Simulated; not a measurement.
Q: Coulomb parameter of the 4d shell of the niobium ion Nb2+ in the model configuration [Kr] 4d2 5s1, as a second difference U = [E(n + 0.25) + E(n - 0.25) - 2 E(n)] / (0.25)^2 with all orbitals relaxed. "Bare": the charge of the atom changes with n. "Screened": the 5s shell takes up the change at fixed total charge, which measures U(4d,4d) + U(5s,5s) - 2 U(4d,5s). All-electron calculation, scalar-relativistic Kohn-Sham, PBEsol, spin-unpolarised, spherical densities, point nucleus. Program: a radial shooting solver on a logarithmic mesh with Libxc functionals. Estimate both.

A: U(bare) = 11.223 eV, U(screened by 5s) = 1.257 eV, against the Slater integral F0(4d,4d) = 13.879 eV with frozen orbitals.

Run times: 5 timed runs behind this took 0.11 s of wall time each, on one thread (processor not recorded).
